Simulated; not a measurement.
The numbers below are computed, except where a source is named.
The berkelium ion Bk44+, configuration [Kr] 4d10 4f7.

Code: a radial shooting solver on a logarithmic mesh with Libxc functionals. Model: scalar-relativistic Kohn-Sham, PBEsol, spin-polarised, spherical densities, finite nucleus; open shells are filled with parallel spins first (spin-orbit coupling, left out, can overturn this in heavy ions); Fermi nuclear charge, rms radius 5.82 fm (estimated from 0.836 A^(1/3) + 0.57 fm).

Energy parts (hartree):
total: -30869.7106
kinetic: 37336.2179
electron-nucleus: -75288.9469
Hartree: 7520.7488
exchange-correlation: -437.7304

Orbitals (lengths in bohr, moments of r in powers of bohr; r(90%) holds 90 % of the orbital's charge):
[
 {"orbital": "1s down", "occ.": "1", "eigenvalue (hartree)": "-4919.411", "<1/r>": "135.2", "r(90%)": "0.0235"},
 {"orbital": "1s up", "occ.": "1", "eigenvalue (hartree)": "-4919.410", "<1/r>": "135.2", "r(90%)": "0.0235"},
 {"orbital": "2s up", "occ.": "1", "eigenvalue (hartree)": "-993.5525", "<1/r>": "31.92", "r(90%)": "0.0828"},
 {"orbital": "2s down", "occ.": "1", "eigenvalue (hartree)": "-993.5322", "<1/r>": "31.93", "r(90%)": "0.0828"},
 {"orbital": "2p up", "occ.": "3", "eigenvalue (hartree)": "-822.2523", "<1/r>": "25.86", "r(90%)": "0.0819"},
 {"orbital": "2p down", "occ.": "3", "eigenvalue (hartree)": "-822.2330", "<1/r>": "25.86", "r(90%)": "0.0819"},
 {"orbital": "3s up", "occ.": "1", "eigenvalue (hartree)": "-304.2954", "<1/r>": "11.75", "r(90%)": "0.200"},
 {"orbital": "3s down", "occ.": "1", "eigenvalue (hartree)": "-303.8663", "<1/r>": "11.76", "r(90%)": "0.200"},
 {"orbital": "3p up", "occ.": "3", "eigenvalue (hartree)": "-257.1852", "<1/r>": "10.07", "r(90%)": "0.211"},
 {"orbital": "3p down", "occ.": "3", "eigenvalue (hartree)": "-256.7225", "<1/r>": "10.08", "r(90%)": "0.211"},
 {"orbital": "3d up", "occ.": "5", "eigenvalue (hartree)": "-219.7781", "<1/r>": "9.276", "r(90%)": "0.199"},
 {"orbital": "3d down", "occ.": "5", "eigenvalue (hartree)": "-219.4152", "<1/r>": "9.289", "r(90%)": "0.198"},
 {"orbital": "4s up", "occ.": "1", "eigenvalue (hartree)": "-124.2165", "<1/r>": "5.353", "r(90%)": "0.404"},
 {"orbital": "4s down", "occ.": "1", "eigenvalue (hartree)": "-123.6146", "<1/r>": "5.340", "r(90%)": "0.405"},
 {"orbital": "4p up", "occ.": "3", "eigenvalue (hartree)": "-108.0270", "<1/r>": "4.703", "r(90%)": "0.435"},
 {"orbital": "4p down", "occ.": "3", "eigenvalue (hartree)": "-107.4757", "<1/r>": "4.690", "r(90%)": "0.436"},
 {"orbital": "4d up", "occ.": "5", "eigenvalue (hartree)": "-93.44309", "<1/r>": "4.317", "r(90%)": "0.449"},
 {"orbital": "4d down", "occ.": "5", "eigenvalue (hartree)": "-92.89403", "<1/r>": "4.303", "r(90%)": "0.450"},
 {"orbital": "4f up", "occ.": "7", "eigenvalue (hartree)": "-79.45083", "<1/r>": "4.033", "r(90%)": "0.430"},
 {"orbital": "4f down", "occ.": "0", "eigenvalue (hartree)": "-78.79663", "<1/r>": "4.023", "r(90%)": "0.432"}
]

The highest occupied level is 4f up at -2162.0 eV. The electron density at the nucleus is 1.051e+07 e/bohr^3 (large components only).

Cost: the run behind this needed 0.22 s (wall time) on one thread (processor not recorded).
